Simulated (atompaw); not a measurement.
How hard is this Md PAW (atompaw) potential?

atompaw 4.2.0.5 input, output lines left out:

```
Md 101
LDA-PW scalarrelativistic loggrid 2001 logderivrange -4 5 226
7 7 6 5 0 0
7 0 1.5
7 1 0
6 2 0
5 3 13
0 0 0
c
c
c
c
c
c
v
c
c
c
c
v
v
c
c
c
v
c
v
3
3.00 2.80 2.15 1.65
y
0.45
n
n
y
1
n
y
0.1
n
custom rrkj gramschmidtortho besselshape
bessel
3.00
2.80
2.25
2.25
3.00
3.00
0.80
0.80
```

The pseudo-atom Hamiltonian at the reference potential is diagonalised in spherical Bessel functions j_l(qr) that vanish at 20 bohr, with q² up to the cutoff. All-electron valence levels (Ry): 7s -0.5188, 6p -2.1217, 7p -0.2172, 6d -0.2433, 5f -0.6546.

**Question.** How do the lowest levels (Ry) of each channel move with the cutoff, and are there ghosts?

**Answer.**

```csv
cutoff (Ry),s #1,p #1,p #2,p #3,d #1,d #2,f #1,f #2,Σ f·Δε (mRy)
8,-0.5187,-2.0587,-0.2020,-0.0244,-0.2405,-0.0229,0.0242,0.1223,9195.9
25,-0.5188,-2.1216,-0.2172,-0.0288,-0.2433,-0.0235,0.0241,0.1215,8817.3
50,-0.5188,-2.1217,-0.2172,-0.0288,-0.2433,-0.0235,0.0240,0.1207,8814.8
100,-0.5188,-2.1217,-0.2172,-0.0288,-0.2433,-0.0235,-0.2136,0.0251,5726.6
180,-0.5188,-2.1217,-0.2172,-0.0288,-0.2433,-0.0235,-0.6427,0.0246,147.8
400,-0.5188,-2.1217,-0.2172,-0.0288,-0.2433,-0.0235,-0.6541,0.0245,0.0
```

Result: no extra level below or beside the all-electron valence levels (s, p, d, f tested); 10 mRy is reached at 300 Ry and 1 mRy at over 300 Ry.

Run time: the atompaw run behind this took 15 s of wall time on one thread (processor not recorded).
